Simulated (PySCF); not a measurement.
Sc2(mu-Cl)2(Cl)4 (Cl₆Sc₂), SMILES [Cl][Sc]([Cl])[Cl].[Cl][Sc]([Cl])[Cl] (of the two monomers; the molecule is their bridged dimer), neutral, multiplicity 1.

Coordinates come from a B3LYP-D3(BJ)/def2-SVP optimisation.

All values below come from CAM-B3LYP/def2-SVP (PySCF).

Gas-phase values at a fixed geometry.

Computed frontier levels, gap, dipole moment and polarisability:
The highest occupied level is -10.55 eV. The lowest empty level comes out as -2.42 eV. The orbital gap comes out as 8.14 eV, the dipole moment is 0.00 D and the quadrupole, principal values (traceless, Buckingham form, about the centre of nuclear charge) is -9.54, -5.31, 14.85 D·Å. The mean static polarisability is 110.3 bohr³ (16.35 Å³) and the polarisability, principal values comes out as 76.9, 122.3, 131.8 bohr³.
